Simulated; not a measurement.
Values are calculated unless marked as measured or tabulated.
Exchange energies: the exact (Fock) value of the Kohn-Sham orbitals and density-functional approximations, as 100 (|E| - |E exact|)/|E exact|, negative where the magnitude is too small. Species: Ra+ [Rn] 7s1; Rb [Kr] 5s1; Lr3+ [Rn] 5f14. Level of theory: non-relativistic Kohn-Sham, LDA (Slater exchange, Perdew-Wang correlation), spin-polarised, spherical densities, point nucleus (a radial shooting solver on a logarithmic mesh with Libxc functionals). Every spin shell is full or empty, so the densities are truly spherical. Functionals are evaluated on that one density, not self-consistently.

functional            Ra+        Rb      Lr3+
exact (hartree)  -401.122  -97.7368  -519.233
LDA                 -3.68     -5.46     -3.36
B88                 +0.02     +0.07     +0.08
PBEsol              -1.77     -2.49     -1.59
PW86                -0.46     +0.03     -0.45
OPTX                +1.96     +0.91     +2.22
AM05                -3.50     -5.03     -3.20
SOGGA               -1.77     -2.50     -1.60
B86b                -0.04     +0.07     0.00
TPSS                -0.49     -0.11     -0.46
revTPSS             -0.93     -0.81     -0.86
SCAN                +0.01     +0.25     +0.01
r2SCAN              -0.24     -0.02     -0.22

Timing: 3 timed runs behind this took 0.2 to 0.36 s of wall time each, on one thread (processor not recorded).
